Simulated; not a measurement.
Reaction (substitution at a C–O bond): `OC(O)=[Se]` + H–F → `OC(F)=[Se]` + H₂O

Computed with an electronic-structure code on PBE0-D4/def2-TZVP structures; ΔE is electronic, products minus reactants. CBS: MP2 limit from def2 TZ/QZ plus the TZ coupled-cluster correction, frozen cores. This one scheme is used for every species. Functionals use def2-TZVPP. B3LYP here is the variant with VWN-RPA as its local correlation; programs differ in this. For Se outer-core shells are correlated without core-valence functions, which leaves a few kJ/mol of doubt a bond. Scalar relativity is left out up to krypton. One conformer a species, not always the lowest.

```csv
level,ΔE (kJ/mol),difference from CCSD(T)/CBS
LDA (SPW92),48.3,0.6
B97M-V,40.8,-6.9
r2SCAN0-D4,48.0,0.3
ωB97X-V,45.3,-2.4
PBE-QIDH,51.0,3.3
BLYP,36.4,-11.3
PBE0,46.9,-0.8
B3LYP,41.1,-6.6
MP2/def2-TZVPP,50.2,2.5
CCSD(T)/def2-TZVPP,47.2,-0.5
CCSD(T)/CBS,47.7,0
```

Problem. What do rigid-rotor, harmonic-oscillator terms from PBE0-D4/def2-TZVP frequencies (298.15 K, 1 bar) make of the CCSD(T)/CBS value? (Best estimate.)

Solution. Computed: ΔZPE = -3.0 kJ/mol, ΔH = +45.5 kJ/mol, ΔS = 19 J/(mol·K), ΔG = +39.8 kJ/mol.

Largest T1 diagnostic among the species: 0.016.

From PBE to PBE0 (25 % exact exchange), in def2-TZVPP and without D4, ΔE moves by +4.9 kJ/mol. Leaving LDA and LC-ωPBE aside and taking each functional with its dispersion term where it has one, the values, not all of them listed here, spread over 10.7 kJ/mol, from BLYP-D4 to PBE-QIDH. LDA lies +6.3 kJ/mol from PBE without D4.

CCSD(T)/CBS has its own doubt, a few kJ/mol and more with outer-core shells, so smaller differences from it don't rank the levels.

Wall times of runs on species here (2 to 6 atoms): BLYP-D4/def2-TZVPP single point (4 runs), 0.15 to 2 s each; LC-wPBE/def2-TZVPP single point (2 runs), 2.4 s each; r2SCAN0-D4/def2-TZVPP single point (4 runs), 0.4 to 4.9 s each; B97M-V/def2-TZVPP single point (4 runs), 0.45 to 8 s each; PBE0-D4/def2-TZVP relaxation (4 runs), 0.76 to 24 s each; PBE0-D4/def2-TZVP vibrational analysis (4 runs), 0.8 to 82 s each. They ran on 2 threads of Arm Neoverse V1 (where recorded). Some hosts were shared, and the program was a development build.
